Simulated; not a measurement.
A set of 12 reactions (redistribution), with CCSD(T)/CBS values in kJ/mol:

| reaction | ΔE |
| --- | --- |
| `COBCN` + `[SiH3]C[O][ZnH]` → `CO[BH][ZnH]` + `NCOC[SiH3]` | 120.2 |
| `CB[SiH2]BC` + `FBS` → `CB[SiH2]S` + `CBBF` | 35.0 |
| `BC([SiH3])[SiH2]Cl` + `[F][SnH2][SH]` → `BC([SiH3])[SiH2]F` + `[SH][SnH2][Cl]` | -72.1 |
| `[F][In]([F])[Cl]` + `[F][Ga-]1([Cl])[O]C=CC=[O+]1` → `[F][In-]1([Cl])[O]C=CC=[O+]1` + `[F][Ga]([F])[Cl]` | 0.9 |
| `NC[SiH2]P` + `CN[SiH2]Cl` → `NC[SiH2][SiH2]Cl` + `CNP` | 114.8 |
| `[NH2][GeH2][SiH2]Cl` + `CB[SiH2]O` → `CB[SiH2][SiH2]Cl` + `[NH2][GeH2][OH]` | 42.3 |
| `FBC[SiH3]` + `C[CH]([AlH2])[SiH2]F` → `C[CH]([AlH2])BF` + `F[SiH2]C[SiH3]` | 6.9 |
| `F[Si](F)(S)Cl` + `OC[SiH2]F` → `F[Si](F)(F)S` + `OC[SiH2]Cl` | -21.2 |
| `B[SiH](Cl)Br` + `CBCF` → `B[SiH2]Br` + `CBC(F)Cl` | 142.5 |
| `N[SiH2][O][GeH3]` + `[SiH3][GeH2][SiH2][GeH2][SiH3]` → `[SiH3][GeH2][SiH2][GeH2][GeH3]` + `N[SiH2]O[SiH3]` | -85.3 |
| `B[SiH](Cl)Br` + `O[SiH2][SiH3]` → `Cl[SiH2]Br` + `B[SiH2][SiH2]O` | -6.5 |
| `CO[Si](C)(O)Cl` + `O[SiH2]S[SiH3]` → `C[SiH](O)Cl` + `CO[SiH2]S[SiH2]O` | 11.8 |

Isolated molecules relaxed with PBE0-D4/def2-TZVP; ΔE leaves out vibrations. CCSD(T)/CBS adds triple-zeta CCSD(T) − MP2 to the extrapolated MP2 energy (def2 sets, frozen cores). This one scheme is used for every species. Functionals use def2-TZVPP. B3LYP here is the variant with VWN-RPA as its local correlation; programs differ in this. Elements past krypton have def2 core potentials. For Br, Ga, Ge, In, Sn outer-core shells are correlated without core-valence functions, which leaves a few kJ/mol of doubt a bond. Scalar relativity is left out up to krypton. Each species was taken in one conformer, which may not be the lowest. Close contacts that the SMILES don't draw, and that count in the energies: F···Al 2.07 Å in `C[CH]([AlH2])[SiH2]F`; Br···B 2.50 Å in `B[SiH](Cl)Br`; Cl···B 2.39 Å in `CBC(F)Cl`.

Q: Give the mean, mean absolute and largest difference (level minus CCSD(T)/CBS, kJ/mol) for: PBE-D4, PBE0-D4, B3LYP-D4, B2PLYP, PBE, PBE0, HF/def2-TZVPP, CCSD/def2-TZVPP, CCSD(T)/def2-TZVPP, HF/def2-QZVPP, MP2/def2-QZVPP, HF/CBS(def2), MP2/CBS(def2), CCSD/CBS(def2). (An estimate is asked.)

A: The calculation gave: 
```csv
level,mean,mean absolute,largest
PBE-D4,2.7,7.9,14.0
PBE0-D4,1.3,4.9,-9.8
B3LYP-D4,0.2,2.9,9.4
B2PLYP,0.0,1.6,3.9
PBE,2.2,7.2,-12.9
PBE0,0.9,4.5,-10.7
HF/def2-TZVPP,-6.2,10.1,-25.9
CCSD/def2-TZVPP,-1.3,2.5,-6.0
CCSD(T)/def2-TZVPP,-0.3,2.3,-5.2
HF/def2-QZVPP,-6.0,9.8,-26.7
MP2/def2-QZVPP,1.2,2.6,6.7
HF/CBS(def2),-6.0,9.7,-26.8
MP2/CBS(def2),1.3,3.2,8.5
CCSD/CBS(def2),-1.0,2.0,-4.9
```

The largest T1 diagnostic in the set is 0.018, for `[F][In-]1([Cl])[O]C=CC=[O+]1` (customary mark 0.02).

CCSD(T)/CBS is a level of theory with its own doubt, and the functionals carry their triple-zeta basis error, so these figures describe this set and don't rank the functionals.

Wall-clock times of runs on species here (4 to 17 atoms): PBE-D4/def2-TZVPP single point (47 runs), 0.7 to 15 s each on 2 to 4 threads, plus one NVIDIA H100 GPU for 6 of the runs; B3LYP-D4/def2-TZVPP single point (47 runs), 0.9 to 12 s each on 2 to 4 threads, plus one NVIDIA H100 GPU for 6 of the runs; PBE0-D4/def2-TZVP relaxation (47 runs), 3.8 s to 2.7 min each on 2 to 4 threads, plus one NVIDIA H100 GPU for 6 of the runs; PBE0-D4/def2-TZVP vibrational analysis (30 runs), 15 s to 4.3 min each on 2 to 4 threads, plus one NVIDIA H100 GPU for 2 of the runs. They ran on various AMD EPYC, Arm Neoverse and Intel Xeon processors (where recorded). Some hosts and some GPUs were shared with other jobs. The program was a development build.
